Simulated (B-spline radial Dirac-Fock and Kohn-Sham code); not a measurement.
**Compton profile of Cf⁶⁰⁺**

System: californium as Cf⁶⁰⁺, configuration [Kr] 4d2.

Level of theory: the impulse approximation on configuration-average Dirac-Fock orbitals; an atomic code on a B-spline grid. pz is in atomic units of momentum; subshell profiles are per electron, for a selection of subshells; open shells are spread over both j values by their weights.

| pz | J total | J 2s1/2 | J 2p1/2 | J 3s1/2 | J 4d5/2 |
| --- | --- | --- | --- | --- | --- |
| 0 | 1.294 | 0.0242 | 0.0115 | 0.0518 | 0.0455 |
| 0.57 | 1.291 | 0.0241 | 0.0115 | 0.0516 | 0.0455 |
| 0.8 | 1.287 | 0.0241 | 0.0115 | 0.0514 | 0.0455 |
| 1.1 | 1.282 | 0.0241 | 0.0115 | 0.0510 | 0.0455 |
| 1.6 | 1.268 | 0.0240 | 0.0115 | 0.0501 | 0.0455 |
| 2.3 | 1.240 | 0.0239 | 0.0115 | 0.0483 | 0.0455 |
| 3.2 | 1.190 | 0.0236 | 0.0115 | 0.0453 | 0.0453 |
| 4.6 | 1.082 | 0.0229 | 0.0115 | 0.0393 | 0.0442 |
| 6.5 | 0.9079 | 0.0218 | 0.0115 | 0.0299 | 0.0390 |
| 9.1 | 0.6975 | 0.0197 | 0.0114 | 0.0181 | 0.0254 |
| 13 | 0.5040 | 0.0161 | 0.0112 | 0.00748 | 0.00787 |
| 18 | 0.3394 | 0.0112 | 0.0106 | 0.00420 | 0.00298 |
| 26 | 0.1733 | 0.00526 | 0.00895 | 0.00371 | 0.00239 |
| 37 | 0.07931 | 0.00153 | 0.00609 | 0.00140 | 0.000741 |
| 52 | 0.03338 | 0.000591 | 0.00308 | 0.000218 | 0.000113 |
| 73 | 0.01334 | 0.000549 | 0.00111 | 0.000127 | 1.07e-05 |

J(0) = 1.294. The 4p3/2 subshell gives the largest part, 19 %.

Mean momentum ⟨p⟩ by subshell (a.u.): 1s1/2 127, 2s1/2 44.9, 2p1/2 57.9, 2p3/2 44.6, 3s1/2 22.4, 3p1/2 26.5, 3p3/2 22.7, 3d3/2 27.0, 3d5/2 25.9, 4s1/2 13.6, 4p1/2 15.2, 4p3/2 13.8, 4d3/2 15.6, 4d5/2 15.2.

Values without a named source are computed, but for edge energies of neutral atoms, which are taken from tables.
